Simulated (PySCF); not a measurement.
J couplings in C$_{5}$H$_{9}$NO$_{2}$

Geometry (Å), atoms numbered from 1 in this order:
```xyz
17

O     1.5848    1.1908   -1.3420
N     1.9557    0.6056   -0.3495
O     3.1002    0.3099   -0.0993
C     0.9116    0.1374    0.6338
C     0.2948   -1.1608    0.0821
C    -0.9731   -0.7017   -0.6296
C    -1.5064    0.3767    0.3087
C    -0.2489    1.1345    0.7595
H     1.4816   -0.0243    1.5552
H     0.0377   -1.8013    0.9412
H     1.0015   -1.7270   -0.5422
H    -0.7124   -0.2601   -1.6047
H    -1.6844   -1.5216   -0.8088
H    -2.2491    1.0375   -0.1616
H    -1.9973   -0.0968    1.1757
H    -0.3271    1.5294    1.7822
H    -0.0537    1.9821    0.0882
```

Indirect spin–spin couplings were computed at B3LYP/pcJ-1 (spin–dipole term only in couplings to heteroatoms) (PySCF 2.14) on a PBE0-D3(BJ)/def2-SVP structure, for the isolated molecule, without vibrational or relativistic corrections. Couplings are averaged over pairs made equivalent by symmetry, fast rotation or ring inversion, so a value needn't be that of the named pair in this geometry, while other rotamers aren't included; one pair stands for each set, and the list holds a selection of those of at least 0.8 Hz over up to four bonds, among pairs with at least one N or C or H atom (others weren't computed).

Isotopes: $^{13}$C, $^{1}$H, $^{17}$O, $^{15}$N. Couplings to quadrupolar nuclei such as 17O and 33S are rarely resolved in practice.

```tsv
pair	bonds	J (Hz)
O1, N2	1	-44.6
N2, O3	1	-44.5
N2, C4	1	-7.9
C4, C5	1	?
C4, H9	1	159.6
C5, C6	1	34.6
C5, H10	1	?
C5, H11	1	?
C6, C7	1	33.5
C6, H12	1	?
C6, H13	1	?
C5, C7	2	1.8
C5, H12	2	-2.5
C5, H13	2	-2.3
C6, H10	2	?
C6, H11	2	-2.5
C6, H14	2	-2.7
N2, H11	3	-4.3
C5, H14	3	5.8
C5, H15	3	?
C5, H16	3	1.5
C5, H17	3	3.1
C6, H17	3	?
H9, H10	3	9.9
H10, H12	3	8.1
H13, H15	3	6.6
```

Problem. Estimate the withheld couplings, with signs.

Solution. 
- $^{1}J$(C4,C5) = 34.7 Hz (mean over equivalent pairs that range from 33.0 to 36.5 Hz in this conformer)
- $^{1}J$(C5,H10) = 136.8 Hz (bond length 1.102 Å, sp3 carbon)
- $^{1}J$(C5,H11) = 139.8 Hz (bond length 1.100 Å, sp3 carbon)
- $^{1}J$(C6,H12) = 138.5 Hz (bond length 1.102 Å, sp3 carbon)
- $^{1}J$(C6,H13) = 135.8 Hz (mean over equivalent pairs that range from 132.2 to 139.4 Hz in this conformer)
- $^{2}J$(C6,H10) = -2.7 Hz (mean over equivalent pairs that range from -3.7 to -1.8 Hz in this conformer)
- $^{3}J$(C5,H15) = 5.6 Hz (mean over equivalent pairs that range from 1.1 to 10.1 Hz in this conformer)
- $^{3}J$(C6,H17) = 5.4 Hz (mean over equivalent pairs that range from 0.1 to 10.8 Hz in this conformer)

Run time: the B3LYP/pcJ-1 indirect spin-spin coupling run behind this (17 atoms in its input) needed 87 s on one thread of Arm Neoverse V2, with a peak memory of 1.4 GiB. The host was shared, so the time is rough.
